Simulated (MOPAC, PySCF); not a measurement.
C2H8B2, SMILES `BB(C)C`, neutral singlet in the gas phase. 

Cartesian coordinates (Å):
```xyz
12

B      1.4771    -0.9877    -0.1954
B      0.1216    -0.0744     0.0180
C     -1.2847    -0.7496     0.2627
C      0.1785     1.4997    -0.0978
H      2.1762    -1.2907     0.7290
H      1.8353    -1.3906    -1.2642
H     -1.8030    -0.7471    -0.7067
H     -1.9153    -0.1711     0.9439
H     -1.2616    -1.7874     0.5989
H     -0.4837     1.9942     0.6190
H     -0.2108     1.7536    -1.0940
H      1.1710     1.9476    -0.0275
```
Charge 0, spin multiplicity 1.

All levels are single points at this geometry (B3LYP-D3(BJ)/def2-TZVP); Pople sets use spherical d functions. Orbital energies aren't observables, and empty levels follow the basis.

SVWN5/6-31G* in PySCF gives dipole (D) = 0.97.

Estimate the dipole (D) from each of these levels: ωB97X-D3(BJ)/def2-TZVP in PySCF; BP86/6-31G* in PySCF; HF/3-21G in PySCF; HF/6-31G* in PySCF; PM3 in MOPAC.


| level | dipole (D) |
|---|---|
| ωB97X-D3(BJ)/def2-TZVP in PySCF | 0.68 |
| BP86/6-31G* in PySCF | 0.91 |
| HF/3-21G in PySCF | 0.62 |
| HF/6-31G* in PySCF | 0.56 |
| PM3 in MOPAC | 0.86 |
